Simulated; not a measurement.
Results of a calculation; reference values are marked as such.
Task: Fl, 114 electrons, occupied as [Rn] 5f14 6d10 7s2 7p2 (a chosen configuration; the ground configuration is not known). Level of theory: Dirac Kohn-Sham, PBE, spin-unpolarised, spherical densities, point nucleus; open shells are shared between the two j in proportion to 2j + 1 (a radial shooting solver on a logarithmic mesh with Libxc functionals). Some entries of the table are withheld. Estimate them.

| orbital | occ. | eigenvalue (eV) | <r^2> (bohr^2) |
|---|---|---|---|
| 1s1/2 | 2 | -202976.3 | 0.0001293 |
| 2s1/2 | 2 | -41639.49 | 0.001835 |
| 2p1/2 | 2 | -40314.23 | 0.001181 |
| 2p3/2 | 4 | -28206.65 | 0.002336 |
| 3s1/2 | 2 | -11192.39 | 0.01225 |
| 3p1/2 | 2 | -10614.78 | 0.01074 |
| 3p3/2 | 4 | -7674.888 | 0.01675 |
| 3d3/2 | 4 | -6888.597 | 0.01223 |
| 3d5/2 | 6 | -6403.197 | 0.01373 |
| 4s1/2 | 2 | -3225.645 | 0.05522 |
| 4p1/2 | 2 | -2955.318 | 0.05376 |
| 4p3/2 | 4 | -2112.735 | 0.07784 |
| 4d3/2 | 4 | -1728.806 | (1) |
| 4d5/2 | 6 | -1596.893 | (2) |
| 4f5/2 | 6 | -1093.754 | 0.06835 |
| 4f7/2 | 8 | -1054.723 | 0.07128 |
| 5s1/2 | 2 | -852.9303 | 0.2125 |
| 5p1/2 | 2 | -734.0012 | 0.2210 |
| 5p3/2 | 4 | -489.8490 | 0.3158 |
| 5d3/2 | 4 | -327.2265 | 0.3535 |
| 5d5/2 | 6 | -293.4661 | 0.3859 |
| 6s1/2 | 2 | -162.8950 | 0.8641 |
| 6p1/2 | 2 | -119.7116 | 0.9855 |
| 5f5/2 | 6 | -100.6282 | 0.5157 |
| 5f7/2 | 8 | -93.2708 | 0.5405 |
| 6p3/2 | 4 | -66.6883 | 1.526 |
| 6d3/2 | 4 | -19.4045 | 2.543 |
| 7s1/2 | 2 | -15.5548 | 5.253 |
| 6d5/2 | 6 | -15.1038 | 2.964 |
| 7p1/2 | 0.666667 | (3) | 8.393 |
| 7p3/2 | 1.33333 | (4) | 18.94 |

Result: 
(1) 4d3/2 <r^2> (bohr^2): 0.07362
(2) 4d5/2 <r^2> (bohr^2): 0.08034
(3) 7p1/2 eigenvalue (eV): -6.6410
(4) 7p3/2 eigenvalue (eV): -2.5059

Run time: the calculation behind this took 0.26 s on one thread of Arm Neoverse V2. The host was shared, so the time is rough.
